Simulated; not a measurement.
`[CH3][Hf]([F])([F])[F]` + CH₄ → `[CH3][Hf]([CH3])([F])[F]` + H–F at 700 K and 1 bar (formal exchange of groups at the Hf–F bond).

Computed with an electronic-structure code on PBE0-D4/def2-TZVP structures; ΔE is electronic, products minus reactants. CCSD(T)/CBS adds triple-zeta CCSD(T) − MP2 to the extrapolated MP2 energy (def2 sets, frozen cores). This one scheme is used for every species. Elements past krypton have def2 core potentials. For Hf outer-core shells are correlated without core-valence functions, which leaves a few kJ/mol of doubt a bond.

| species | CCSD(T)/CBS energy (Eh) | H − E (kJ/mol) | S (J/(mol·K)) |
| --- | --- | --- | --- |
| `[CH3][Hf]([F])([F])[F]` | -387.39130 | 180.5 | 474.9 |
| CH₄ | -40.46206 | 145.9 | 224.0 |
| `[CH3][Hf]([CH3])([F])[F]` | -327.37146 | 280.9 | 546.8 |
| H–F | -100.39570 | 45.2 | 198.5 |

H − E and S are ideal-gas, rigid-rotor, harmonic terms from PBE0-D4/def2-TZVP. 1 Eh = 2625.50 kJ/mol, R = 8.31446 J/(mol·K).

By hand: ΔE, ΔH, ΔS and ΔG.

ΔE = (-327.37146) + (-100.39570) − (-387.39130) − (-40.46206) = 0.08620 Eh = 226.3 kJ/mol. Δ(H − E) = 280.9 + 45.2 − 180.5 − 145.9 = -0.3, so ΔH = 226.0 kJ/mol. ΔS = 546.8 + 198.5 − 474.9 − 224.0 = 46.4 J/(mol·K). ΔG = 226.0 − 700 × (46.4)/1000 = 193.5 kJ/mol.

By hand: the equilibrium constant, and the temperature at which ΔG would vanish if ΔH and ΔS stayed fixed.

log₁₀ K = −ΔG/(RT ln 10) = -14.4. ΔG = 0 at ΔH/ΔS = 4871 K, far beyond where these terms or the molecules hold.

ΔH outweighs TΔS. A doubt of 5 kJ/mol in ΔE shifts log₁₀ K by 0.4 here. Modes under 60 cm⁻¹, often nearly free rotors, make the harmonic entropy too high. These are equilibria of isolated gas molecules and say nothing of rates. Largest T1 diagnostic: 0.016 (customary marks: 0.02 for closed shells, 0.045 for open ones).

Wall-clock times of runs on species here (2 to 11 atoms): PBE0-D4/def2-TZVP relaxation (4 runs), 0.76 to 98 s each; PBE0-D4/def2-TZVP vibrational analysis (4 runs), 1.2 s to 2.1 min each. They ran on 2 to 4 threads of Arm Neoverse V2 (where recorded). Some hosts were shared with other jobs. The program was a development build.
